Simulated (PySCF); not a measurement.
This PySCF input asks for the NMR shieldings of SMILES C1C[N@+]([BH2-]C#C)(C)CC1=C, C₈H₁₄BN; the geometry comes from GFN2-xTB.

```python
import basis_set_exchange as bse
import numpy as np
from pyscf import gto, dft
from pyscf.prop import nmr

atoms = """
C     3.334843    1.666506   -0.140634
C     2.640178    0.784298   -0.569024
B     1.743162   -0.356138   -1.120983
N     0.404456   -0.400058   -0.152792
C     0.809288   -0.689950    1.221289
C    -0.582222   -1.381223   -0.623287
C    -1.923951   -0.952245   -0.020897
C    -1.745181    0.527523    0.202213
C    -2.651054    1.370811    0.660163
C    -0.335178    0.867772   -0.196275
H     3.954256    2.436620    0.223556
H     2.253376   -1.433232   -1.030228
H     1.341458   -0.122629   -2.225239
H     1.560675    0.038462    1.521316
H    -0.038337   -0.645008    1.907737
H     1.262328   -1.678140    1.262880
H    -0.279494   -2.389701   -0.345323
H    -0.616050   -1.319993   -1.712350
H    -2.756375   -1.161708   -0.692774
H    -2.128868   -1.463828    0.922310
H    -2.430415    2.415115    0.796923
H    -3.649188    1.052487    0.907318
H    -0.317854    1.237757   -1.225740
H     0.138411    1.616265    0.437398
"""
names = dict.fromkeys(["C", "B", "N", "H"], "pcSseg-1")
basis = {el: gto.basis.parse(bse.get_basis(n, elements=[el], fmt="nwchem")) for el, n in names.items()}
mol = gto.M(atom=atoms, basis=basis, charge=0, verbose=0)
mf = dft.RKS(mol, xc="PBE0")
mf.grids.level = 2
mf.grids.alignment = dft.numint.BLKSIZE   # the property module wants whole blocks of grid points
mf.conv_tol = 1e-9
mf.kernel()

calc = nmr.RKS(mf)   # GIAO
C = mf.mo_coeff
Co = C[:, mf.mo_occ > 0]
resp = mf.gen_response(singlet=True, hermi=2)
def vind(x):   # induced exchange potential for any number of trial vectors
    d = np.einsum("pi,xij,qj->xpq", C, 2 * x.reshape(-1, C.shape[1], Co.shape[1]), Co, optimize=True)
    return np.einsum("xpq,pi,qj->xij", resp(d - d.transpose(0, 2, 1)), C, Co, optimize=True).ravel()
mo1, _ = nmr.rhf.solve_mo1(calc, with_cphf=vind)
sigma = calc.kernel(mo1)
for i, s in enumerate(sigma):   # ppm
    w = np.linalg.eigvalsh((s + s.T) / 2)
    print("%2d %-2s iso %8.1f  s11 %8.1f  s22 %8.1f  s33 %8.1f" % (i, mol.atom_pure_symbol(i), w.mean(), *w))
```

Problem. What does it print?

Solution. 
```
 0 C  iso     94.0  s11     18.5  s22     27.3  s33    236.3
 1 C  iso     83.6  s11    -20.9  s22    -20.1  s33    291.9
 2 B  iso    116.5  s11     95.2  s22    107.3  s33    147.0
 3 N  iso    192.7  s11    151.5  s22    207.0  s33    219.6
 4 C  iso    141.1  s11    106.4  s22    132.6  s33    184.4
 5 C  iso    125.7  s11     89.9  s22    114.7  s33    172.6
 6 C  iso    154.2  s11    128.3  s22    155.8  s33    178.4
 7 C  iso     33.0  s11    -75.9  s22     46.6  s33    128.3
 8 C  iso     71.1  s11    -41.9  s22     88.9  s33    166.3
 9 C  iso    118.7  s11     89.5  s22    112.6  s33    153.9
10 H  iso     30.0  s11     25.0  s22     25.3  s33     39.7
11 H  iso     29.2  s11     25.5  s22     28.7  s33     33.4
12 H  iso     29.4  s11     25.5  s22     29.1  s33     33.5
13 H  iso     27.8  s11     22.6  s22     27.9  s33     32.9
14 H  iso     29.4  s11     24.5  s22     28.4  s33     35.3
15 H  iso     29.5  s11     26.0  s22     26.2  s33     36.4
16 H  iso     28.8  s11     24.5  s22     27.5  s33     34.5
17 H  iso     28.4  s11     22.7  s22     28.6  s33     34.1
18 H  iso     29.0  s11     24.5  s22     27.0  s33     35.4
19 H  iso     28.9  s11     25.1  s22     27.1  s33     34.5
20 H  iso     26.1  s11     22.7  s22     24.4  s33     31.3
21 H  iso     26.2  s11     22.8  s22     24.6  s33     31.2
22 H  iso     27.8  s11     22.6  s22     28.3  s33     32.5
23 H  iso     27.8  s11     22.8  s22     29.1  s33     31.5
```

These numbers come from an equivalent density-fitted implementation of the same equations, which agrees with the script to about 0.01 ppm for H and up to a few tenths of a ppm for heavy atoms, so last digits may differ.

Size and cost of the density-fitted run: 240 basis functions, 110 s wall time on 1 thread of an Arm Neoverse N1, shared host; peak memory 1.1 GiB.
